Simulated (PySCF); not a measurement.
## Static response to an electric field

Au(CO)(CN), C₂AuNO (singlet state).
Cartesian coordinates in Å at the PBE0-D3(BJ)/def2-SVP level; atoms count from 1:
```
atom  x, y, z in Å
Au1    0.001    0.002    0.022
C2     0.053    0.035    1.967
O3     0.082    0.054    3.094
C4    -0.052   -0.034   -1.961
N5    -0.085   -0.058   -3.123
```

Level: CAM-B3LYP/def2-SVPD (PySCF), static field, nuclei fixed, core orbitals frozen in the response. The polarisability tensor in these axes (au):

```
x   40.92  0.03  1.46
y    0.03 40.90  0.98
z    1.46  0.98 94.88
```

Task: Give the principal values, the mean and the anisotropy Δα = √{½[(α1 − α2)² + (α2 − α3)² + (α1 − α3)²]}.

Result: Principal values 40.88, 40.88 and 94.94 au; mean 58.90 au = 8.73 Å³ = 9.71 × 10⁻⁴⁰ C²·m²/J; Δα = 54.05 au (92 % of the mean).

Task: What is the dipole moment, and where does it point?

Result: (0.19, 0.13, 6.88) D, 6.88 D in size, pointing from the negative to the positive side. Measured along this direction, the outermost atoms are N5 at the negative end and O3 at the positive end.

Task: What depolarisation ratio follows for Rayleigh scattering of linearly polarised light, taking the static tensor?

Result: ρ = 3Δα²/(45ᾱ² + 4Δα²) = 8765.8/(156132 + 11687.8) = 0.0522.

Task: Find the Langevin capture rate constant for NO+ (29.998 u) meeting this molecule (250.965 u), k = 2.342 × 10⁻⁹ cm³/s × √(α in Å³ / reduced mass in u).

Result: The reduced mass is 26.80 u, so k = 1.34 × 10⁻⁹ cm³/s. The formula leaves out the permanent dipole, which adds to the capture rate.

Task: Molar refractivity from α?

Result: Lorentz–Lorenz: R = (4π/3)N_A α = 2.5225 cm³/(mol·Å³) × 8.73 Å³ = 22.0 cm³/mol, in the limit of long wavelengths.

Geometry: PBE0-D3(BJ)/def2-SVP; no solvent, vibrations or thermal averaging. Atoms past krypton carry effective core potentials; spin–orbit coupling is left out.

The run behind these numbers computed excited states and ΔSCF ions as well. On one thread, Arm Neoverse V1 (shared host), this took 53 s of wall time.
